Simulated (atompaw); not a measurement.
Building the PAW (atompaw) potential for titanium (Ti) (LDA (PW92), scalar-relativistic).

atompaw 4.2.0.5 input, output lines left out:

```
Ti 22
LDA-PW scalarrelativistic loggrid 1500 logderivrange -7 5 301
4 4 3 0 0 0
4 1 0
3 2 2
0 0 0
c
c
v
v
c
v
v
v
2
2.00 1.60 1.75 1.15
n
n
y
0.05
n
custom rrkj gramschmidtortho besselshape
3 0 vpsmatchnc
1.75
2.00
1.45
2.00
2.00
2.00
```

**Question.** Does the generator finish with these settings?

**Answer.** No. atompaw 4.2.0.5 stopped with "atompaw: The overlap operator has at least one negative eigenvalue!": the overlap operator built from these waves and projectors is not positive definite.

Run time: the atompaw run behind this lasted 3 s of wall time on one thread (processor not recorded).
